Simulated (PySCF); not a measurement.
# `CCc1nnco1`, C$_{4}$H$_{6}$N$_{2}$O

Cartesian coordinates in Å; atom numbers follow the order of the lines, from 1:
```xyz
13

C    -1.741   -0.333   -0.620
C    -0.928   -0.268    0.676
C     0.440    0.225    0.399
N     0.870    1.443    0.452
N     2.166    1.427    0.078
C     2.460    0.202   -0.183
O     1.416   -0.625   -0.003
H    -1.274   -1.011   -1.331
H    -2.746   -0.690   -0.409
H    -1.808    0.654   -1.069
H    -1.400    0.420    1.377
H    -0.863   -1.260    1.124
H     3.403   -0.184   -0.508
```

Theory: GIAO B3LYP/pcSseg-1 magnetisability, rotational g tensor and spin-rotation constants, non-relativistic, gas phase (PySCF). Geometry: GFN2-xTB.

Q: Give the nuclear spin-rotation constants along the inertial axes (H = +C I·J) beside the isotropic shieldings.

A: Rotational constants 7.1763, 2.0252, 1.7894 GHz. A star marks the isotopologue with that one atom substituted, in its own axes.
```csv
atom,isotope,Caa (kHz),Cbb (kHz),Ccc (kHz),mean (kHz),σ (ppm)
N4,14N,1.947,0.390,0.137,0.825,-83.5
N5,14N,1.859,0.452,0.138,0.816,-97.8
H8,1H,-0.722,-0.035,-0.149,-0.302,30.5
H9,1H,0.160,-0.238,-0.186,-0.088,30.4
H10,1H,-0.735,-0.083,-0.100,-0.306,30.4
H11,1H,-0.624,-0.012,-0.140,-0.258,28.6
H12,1H,-0.660,-0.068,-0.095,-0.274,29.0
H13,1H,0.121,-0.035,-0.175,-0.030,23.8
C1,13C*,1.041,0.309,0.258,0.536,164.0
C2,13C*,1.113,0.336,0.277,0.575,156.9
C3,13C*,3.387,0.878,0.474,1.579,5.3
C6,13C*,3.539,0.672,0.456,1.556,23.1
O7,17O*,-2.780,-0.826,-0.305,-1.304,1.8
```
For the geometry as given, no vibrational averaging.

Q: How do the rotational constants and the g tensor change when H8, H9, H10, H11, H12, H13 are replaced by deuterium?

A: Constants 6.1832, 1.7353, 1.5658 GHz; g -0.0794, -0.0222, 0.0059, against -0.0917, -0.0259, 0.0073 before.

The PySCF run behind this (13 atoms in its input) took 19 s of wall time on one thread of Arm Neoverse V2, with a peak memory of 0.73 GiB. The host was shared with other jobs.
